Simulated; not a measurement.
Species: At2+. Configuration: [Hg] 6p3.

All-electron calculation, Dirac Kohn-Sham, SOGGA, spin-unpolarised, spherical densities, finite nucleus; open shells fill j = l - 1/2 first; Fermi nuclear charge, rms radius 5.5391 fm. Program: a radial shooting solver on a logarithmic mesh with Libxc functionals.

Energy parts (eV):
part                       energy
total                  -623465.95
kinetic                 734975.70
electron-nucleus      -1584108.09
Hartree                 236777.89
exchange-correlation    -11111.45

Orbitals (lengths in bohr, moments of r in powers of bohr; r(max) is where P^2 peaks; r(90%) holds 90 % of the orbital's charge):
1s1/2: occ. 2; eigenvalue (eV) -95657.34; <r^4> 2.960e-07; r(90%) 0.0281; <r^2> 0.0003256; r(max) 0.009304
2s1/2: occ. 2; eigenvalue (eV) -17342.01; <r^4> 0.00004173; r(90%) 0.100; <r^2> 0.004858; r(max) 0.05458
2p1/2: occ. 2; eigenvalue (eV) -16688.62; <r^4> 0.00002436; r(90%) 0.0872; <r^2> 0.003396; r(max) 0.03965
2p3/2: occ. 4; eigenvalue (eV) -14090.28; <r^4> 0.00004103; r(90%) 0.0995; <r^2> 0.004572; r(max) 0.04771
3s1/2: occ. 2; eigenvalue (eV) -4244.180; <r^4> 0.001498; r(90%) 0.244; <r^2> 0.03144; r(max) 0.1536
3p1/2: occ. 2; eigenvalue (eV) -3945.872; <r^4> 0.001287; r(90%) 0.235; <r^2> 0.02845; r(max) 0.1428
3p3/2: occ. 4; eigenvalue (eV) -3360.192; <r^4> 0.001887; r(90%) 0.259; <r^2> 0.03471; r(max) 0.1590
3d3/2: occ. 4; eigenvalue (eV) -2870.581; <r^4> 0.001223; r(90%) 0.233; <r^2> 0.02633; r(max) 0.1231
3d5/2: occ. 6; eigenvalue (eV) -2747.366; <r^4> 0.001369; r(90%) 0.240; <r^2> 0.02802; r(max) 0.1275
4s1/2: occ. 2; eigenvalue (eV) -1012.983; <r^4> 0.03201; r(90%) 0.521; <r^2> 0.1491; r(max) 0.3441
4p1/2: occ. 2; eigenvalue (eV) -881.7061; <r^4> 0.03334; r(90%) 0.527; <r^2> 0.1503; r(max) 0.3409
4p3/2: occ. 4; eigenvalue (eV) -735.3564; <r^4> 0.04781; r(90%) 0.577; <r^2> 0.1804; r(max) 0.3734
4d3/2: occ. 4; eigenvalue (eV) -521.5817; <r^4> 0.05342; r(90%) 0.595; <r^2> 0.1848; r(max) 0.3632
4d5/2: occ. 6; eigenvalue (eV) -494.2831; <r^4> 0.05931; r(90%) 0.611; <r^2> 0.1949; r(max) 0.3729
4f5/2: occ. 6; eigenvalue (eV) -215.6138; <r^4> 0.07888; r(90%) 0.653; <r^2> 0.2045; r(max) 0.3253
4f7/2: occ. 8; eigenvalue (eV) -209.1187; <r^4> 0.08333; r(90%) 0.662; <r^2> 0.2102; r(max) 0.3297
5s1/2: occ. 2; eigenvalue (eV) -203.8097; <r^4> 0.6934; r(90%) 1.12; <r^2> 0.6977; r(max) 0.7372
5p1/2: occ. 2; eigenvalue (eV) -156.8024; <r^4> 0.8963; r(90%) 1.20; <r^2> 0.7839; r(max) 0.7673
5p3/2: occ. 4; eigenvalue (eV) -126.9149; <r^4> 1.332; r(90%) 1.32; <r^2> 0.9534; r(max) 0.8420
5d3/2: occ. 4; eigenvalue (eV) -59.9130; <r^4> 3.081; r(90%) 1.63; <r^2> 1.387; r(max) 0.9499
5d5/2: occ. 6; eigenvalue (eV) -55.9763; <r^4> 3.526; r(90%) 1.69; <r^2> 1.481; r(max) 0.9779
6s1/2: occ. 2; eigenvalue (eV) -36.5195; <r^4> 23.49; r(90%) 2.71; <r^2> 4.010; r(max) 1.698
6p1/2: occ. 2; eigenvalue (eV) -25.3278; <r^4> 43.59; r(90%) 3.17; <r^2> 5.384; r(max) 1.921
6p3/2: occ. 1; eigenvalue (eV) -21.5783; <r^4> 66.68; r(90%) 3.53; <r^2> 6.671; r(max) 2.142
6d3/2: occ. 0; eigenvalue (eV) -9.8734; <r^4> 362.2; r(90%) 5.42; <r^2> 15.24; r(max) 3.113
6d5/2: occ. 0; eigenvalue (eV) -9.5940; <r^4> 400.6; r(90%) 5.55; <r^2> 16.07; r(max) 3.214
7s1/2: occ. 0; eigenvalue (eV) -10.8098; <r^4> 647.8; r(90%) 6.21; <r^2> 21.47; r(max) 4.093

The highest occupied level is 6p3/2 at -21.578 eV. The electron density at the nucleus is 3.498e+06 e/bohr^3. The density falls to 0.001 e/bohr^3 at r = 3.97 bohr. For comparison, the ionisation energy in NIST's Atomic Spectra Database is 26.58 eV (semi-empirical). In exact Kohn-Sham theory the highest level is minus the ionisation energy, but local and semilocal functionals leave it too shallow, through self-interaction and a potential that decays too fast; potentials with the right tail come closer. Summed over all electrons, <r^2> = 53.37 bohr^2, which gives a Langevin (diamagnetic) susceptibility term of -42.3 x 10^-6 cm^3/mol.

Beside tabulated values, note that spin-unpolarised runs miss the spin-polarisation part of the exchange energy of open shells.

The run behind this took 0.19 s of wall time on one thread (processor not recorded).
